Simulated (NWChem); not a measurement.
```
                  SMILES  formula  geometry optimised at
-  ---------------------  -------  ---------------------
A  C(=[N][In]([F])[F])=O  CF2InNO          PBE0/def2-SVP
B    [CH3][Sc]([OH])[OH]  CH5O2Sc          PBE0/def2-SVP
C   [OH][In]([PH2])[PH2]  InP2H5O          PBE0/def2-SVP
D             CN(C)[TeH]  C2H7NTe    PBE-D3(BJ)/def2-SVP
```

**Question.** Rank by dipole moment, lowest first, as NWChem gives it at OLYP/def2-SVP; def2 core potentials past Kr. Flexible species stand in one conformer each, which need not be the lowest.

**Answer.** A (0.22 D), D (0.61 D), C (1.88 D), B (2.77 D)
